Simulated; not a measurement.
CH2GeN2, SMILES `N#[C][Ge][NH2]` (charge 0, multiplicity 3).

Cartesian coordinates (Å):
```xyz
6

N      2.8929    -0.3413     0.3262
C      1.8343     0.0926     0.1495
Ge     0.1622     0.9452    -0.1475
N     -1.2432    -0.2521    -0.1913
H     -1.9232    -0.1345     0.5502
H     -1.7229    -0.3098    -1.0816
```
Charge 0, spin multiplicity 3.

Q: Give the CASSCF energy and the Davidson-corrected energy (12 core orbitals frozen) for frozen-core fic-MRCISD+Q@CASSCF(2e,2o)/cc-pVTZ // PBE0-D3(BJ)/def2-TZVP.

A: 
```
Item                             Value
-----------------------  -------------
CASSCF energy            -2223.3338 Ha
corrected energy         -2224.0415 Ha
weight of the reference          0.858
```
A triplet in (2e,2o) is a single configuration, so both active orbitals are singly occupied by construction and the CASSCF energy equals the ROHF energy.
